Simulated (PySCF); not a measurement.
Species: GeH3(NEt2), C₄H₁₃GeN.
SMILES: `[N](CC)([GeH3])CC`

The closed-shell ground state was solved at several levels (PySCF, density fitting, gas phase). Geometry: PBE0-D3(BJ)/def2-SVP, one conformer, isolated molecule. The calculation is non-relativistic and has no spin–orbit coupling, an omission that weighs most on germanium.

```json
{"level": "B3LYP/pcSseg-1 (pcSseg-2 on Ge)", "basis functions": "213", "HOMO (eV)": "-5.80", "LUMO (eV)": "0.49", "gap (eV)": "6.29", "dipole (D)": "0.60"}
{"level": "PBE0/pcSseg-1 (pcSseg-2 on Ge)", "basis functions": "213", "HOMO (eV)": "-6.02", "LUMO (eV)": "0.71", "gap (eV)": "6.73", "dipole (D)": "0.60"}
{"level": "CAM-B3LYP/def2-SVPD", "basis functions": "242", "HOMO (eV)": "-7.39", "LUMO (eV)": "1.02", "gap (eV)": "8.41", "dipole (D)": "0.57"}
{"level": "PBE/pcJ-1 (pcSseg-1 on Ge)", "basis functions": "306", "HOMO (eV)": "-4.72", "LUMO (eV)": "-0.02", "gap (eV)": "4.70", "dipole (D)": "0.62"}
```

Task: Estimate the row for PBE/pcSseg-1 (pcSseg-2 on Ge), a basis of 213 functions; the other rows only guide the guess.

Result: HOMO -4.72 eV, LUMO -0.11 eV, gap 4.61 eV, dipole 0.62 D.

Task: Over all these levels, which gives the widest orbital gap and which the narrowest?

Result: CAM-B3LYP/def2-SVPD (range-separated hybrid) has the widest, 8.41 eV, and PBE/pcSseg-1 (pcSseg-2 on Ge) (GGA) the narrowest, 4.61 eV. Functional and basis both differ between the two, so the spread mixes both effects.

Task: In the pcSseg-1 (pcSseg-2 on Ge) basis, how does the gap go with the fixed share of exact exchange?

Result: PBE (0 %) 4.61 eV; B3LYP (20 %) 6.29 eV; PBE0 (25 %) 6.73 eV. Each rise in the share widens the gap here.

Task: How far do the dipole and the HOMO energy spread over the levels?

Result: The dipole runs from 0.57 to 0.62 D (mean 0.60 D) and the HOMO from -7.39 to -4.72 eV.

Wall-clock times with 19 atoms in the input: B3LYP/pcSseg-1 Ge:pcSseg-2 NMR shielding, 31 s; PBE0/pcSseg-1 Ge:pcSseg-2 NMR shielding, 44 s; PBE/pcSseg-1 Ge:pcSseg-2 NMR shielding, 47 s; PBE/pcJ-1 Ge:pcSseg-1 indirect spin-spin coupling, 68 s; TDDFT CAM-B3LYP/def2-SVPD, 83 s. They ran on one thread of Arm Neoverse V1. This isn't a like-for-like benchmark. The hosts were shared with other jobs.
